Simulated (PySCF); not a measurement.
Computed properties of C4H6F2, SMILES C(=C\C)/C(F)F

C4H6F2, SMILES C(=C\C(F)F)/C. Geometry optimised at PBE0-D3(BJ)/def2-SVP. One conformer was computed; it need not be the lowest. All values are computed for the isolated molecule unless a solvent is named; none is compared with measurement here.

**Structure.** All 30 harmonic modes at PBE0-D3(BJ)/def2-SVP (PySCF) are real, so it is a minimum. With heavy atoms numbered as in [CH3:1]/[CH:2]=[CH:3]/[CH:4]([F:5])[F:6], the shortest bond between them is C2–C3 at 1.334 Å and the longest C3–C4 at 1.492 Å.

**Vibrations.** The strongest infrared lines (harmonic, unscaled, degenerate partners summed) lie at 1205 cm⁻¹ (94 km/mol, C 46 %, H 31 %, F 22 %), 1118 cm⁻¹ (93 km/mol, C 62 %, H 21 %, F 17 %), 1418 cm⁻¹ (84 km/mol, H 59 %, C 39 %). The softest mode is at 92 cm⁻¹ and the zero-point energy is 59.1 kcal/mol.

**Electronic structure.** r2SCAN/def2-TZVP (PySCF) places the frontier levels at -6.84 and -0.99 eV, a gap of 5.85 eV, and gives a dipole moment of 2.39 D and a mean polarisability of 51.6 bohr³. PBE/def2-TZVP (PySCF) at the same geometry gives -6.63 and -1.22 eV, so its gap is 0.44 eV narrower. An orbital gap is neither the optical nor the fundamental gap.

**Excitations.** TDDFT-B3LYP/def2-SVPD (PySCF) has S1 at 7.10 eV (175 nm, f = 0.279, bright); the most intense of the 10 singlets computed lies at 7.10 eV (f = 0.28). T1 (TDA) is at 4.38 eV. TDDFT-PBE/def2-SVPD (PySCF) puts S1 at 6.71 eV. No vertical singlet excitation falls in the visible range (under 3.1 eV).

**NMR.** GIAO shifts at HF/pcSseg-1 (PySCF) (non-relativistic, atoms alike by connectivity averaged): ¹³C from 20.2 to 144.3 ppm against TMS; ¹H from 2.2 to 6.8 ppm against TMS; ¹⁹F at -112.9 ppm against CFCl3.

**Solvation.** SMD-PBE0/def2-SVP (PySCF) gives -0.2 kcal/mol in water, -4.7 kcal/mol in dichloromethane, -3.6 kcal/mol in cyclohexanone (1 M in both phases, gas-phase geometry); of these solvents dichloromethane holds the molecule best.
